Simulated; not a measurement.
The structure below was handed to an optimiser as a first guess. MnO2Cl3, start shape: pentagonal planar.

```xyz
6

Mn    -0.0498    -0.1533     0.0000
Cl     2.4998    -0.1533     0.0000
Cl     0.7381     2.2715     0.0000
Cl    -2.1125     1.3453     0.0000
O     -1.6289    -1.3006     0.0000
O      0.5534    -2.0097     0.0000
```
Charge 0, spin multiplicity 1.

Calculation: PBE0-D3(BJ)/def2-TZVP, restricted. Only this closed-shell singlet was run; open-shell states, which may lie lower, were not tried.

After 9 energy evaluations the energy has fallen by 136.6 kcal/mol and it rearranges, and the centre stays planar and five-coordinate, with a short O···O contact of 1.32 Å. Against the intended bonding: Newly counted as bonds: O5–O6 (2.29 → 1.32 Å). The end point (C2v): first-order saddle, 123i cm⁻¹. The lowest imaginary mode moves mainly O6, O5, Cl3, Cl2, Cl4. The symmetry of the start probably held the run here.
Followed downhill from there, the structure relaxes by a further 46.7 kcal/mol and now the bonds are those of the previous point, in a shape that is five-coordinate with largest angles of 132° and 132°, with a short O···O contact of 1.33 Å (now against before: Cl–Mn 2.05/2.10 against 2.14/2.22 Å; sorted bond angles differing by up to 50°; Cl–Mn–O–O torsions 34/100/156° against 0/180°). The end point (Cs): minimum.

Final distances Mn1–Cl2 2.100 Å, Mn1–Cl3 2.054 Å, Mn1–Cl4 2.100 Å, Mn1–O5 1.769 Å, Mn1–O6 1.769 Å; angles at Mn1 44, 93, 93, 103, 103, 111, 112, 112, 132, 132°.

Bonds are judged by distance (1.2 times the sum of covalent radii, 1.32 for bridging hydrogen, 1.5 where pieces are held stiffly; atoms across a flat four-ring of two O, N, S or halogen bridges, and doubly bridged s-block atoms, are not joined).
